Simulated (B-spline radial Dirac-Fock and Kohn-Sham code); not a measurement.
# Magnetic form factor of the 3d shell of Cf⁷⁵⁺

System: Cf⁷⁵⁺, [Ar] 3d5.

The run's input, task.json:

```json
{"items": [{
  "Z": 98,
  "q": 75,
  "cfg": [[1, 0, 2], [2, 0, 2], [2, 1, 6], [3, 0, 2], [3, 1, 6], [3, 2, 5]],
  "A": 251,
  "rrms": 5.8435,
  "do": ["scatter"],
  "s": [0.0, 0.07, 0.08, 0.1, 0.11, 0.14, 0.17, 0.2, 0.24, 0.29, 0.35, 0.42, 0.51, 0.61, 0.74, 0.89, 1.07, 1.29, 1.55, 1.87, 2.25, 2.71, 3.26],
  "pz": [0, 0.1, 0.2, 0.3, 0.4, 0.5, 0.6, 0.8, 1.0, 1.2, 1.4, 1.6, 1.8, 2.0, 2.5, 3.0, 4.0, 5.0, 7.0, 10.0, 15.0, 20.0, 30.0, 40.0, 60.0, 100.0],
  "hv_scatter": [2000, 8047.8, 17479.3, 20000, 30000, 50000, 100000, 1000000]
}]}
```

Run with: `python xray_run.py task.json out`

Calculated with a radial B-spline solver, using Dirac-Fock orbitals of the configuration average with a finite nucleus. ⟨j_K⟩ is the integral of the 3d radial density with the spherical Bessel function j_K(4πsr), s = sin θ/λ.

```tsv
s (Å⁻¹)	⟨j0⟩	⟨j2⟩	⟨j4⟩
0	1.0000	0.0000	0.0000
0.07	0.9994	0.0002	0.0000
0.08	0.9992	0.0003	0.0000
0.1	0.9988	0.0005	0.0000
0.11	0.9985	0.0006	0.0000
0.14	0.9976	0.0010	0.0000
0.17	0.9965	0.0014	0.0000
0.2	0.9951	0.0020	0.0000
0.24	0.9929	0.0028	0.0000
0.29	0.9897	0.0041	0.0000
0.35	0.9851	0.0060	0.0000
0.42	0.9786	0.0085	0.0000
0.51	0.9685	0.0125	0.0001
0.61	0.9553	0.0177	0.0001
0.74	0.9349	0.0257	0.0003
0.89	0.9073	0.0363	0.0006
1.07	0.8688	0.0509	0.0011
1.29	0.8151	0.0708	0.0023
1.55	0.7443	0.0959	0.0046
```

Radial moments of the shell: ⟨r²⟩ = 0.01667, ⟨r⁴⟩ = 0.0004655, ⟨r⁶⟩ = 1.957e-05 in powers of bohr.
